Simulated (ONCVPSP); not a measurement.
# Plane-wave convergence, ONCV potential for protactinium

- Element: Pa (Z = 91)
- Generator: ONCVPSP 4.0.1
- Type: optimised norm-conserving Vanderbilt (ONCV)
- Functional: revPBE
- Relativity: non-relativistic
- Frozen core: [Xe] 4f14 5d10
- Valence charge: 13
- Reference configuration: 5f2 6s2 6p6 6d1 7s1.5 (charge +0.5)
- Partial waves: 6s+7s: rc 2.45 bohr, ncon 4, nbas 7, qcut 3.9 1/bohr, 2 projectors; 6p: rc 2.75 bohr, ncon 3, nbas 7, qcut 5.4 1/bohr, 2 projectors, debl 3.3 Ha; 6d: rc 3.75 bohr, ncon 4, nbas 8, qcut 4.2 1/bohr, 2 projectors, debl 3.5 Ha; 5f: rc 1.30 bohr, ncon 5, nbas 8, qcut 7.7 1/bohr, local
- Local potential: the f channel
- Core correction: none

Problem. For each optimised wave give the share of its norm inside rc, the residual kinetic energy above qcut (Ha) and the cutoffs (Ha) for errors of 10, 1, 0.1 and 0.01 mHa per electron.

Solution.

```csv
wave,norm inside rc,residual KE,10 mHa,1 mHa,0.1 mHa,0.01 mHa
6s,0.904,4.5e-04,5.2,7.1,17.2,22.8
7s,0.057,2.6e-04,4.2,6.6,10.3,22.2
6p,0.894,1.5e-07,3.6,8.3,10.4,12.0
p projector 2,0.168,6.9e-06,7.2,10.3,12.7,14.6
6d,0.795,2.2e-08,3.5,4.8,6.0,6.8
d projector 2,0.166,8.4e-05,5.4,6.3,9.2,17.3
5f,0.536,9.9e-02,82.4,139.0,157.2,171.0
```

The occupied waves need 139 Ha and 157 Ha for 1 and 0.1 mHa. Note: ghosts flagged at negative energy: s at -772.7 eV, p at -176.9 eV; GHOST(+) flagged for s at 36.4 eV, d at 84.4 eV. A true bound ghost makes a file unfit for plane-wave use.

Timing: the ONCVPSP run behind this needed 5.8 s of wall time on one thread (processor not recorded).
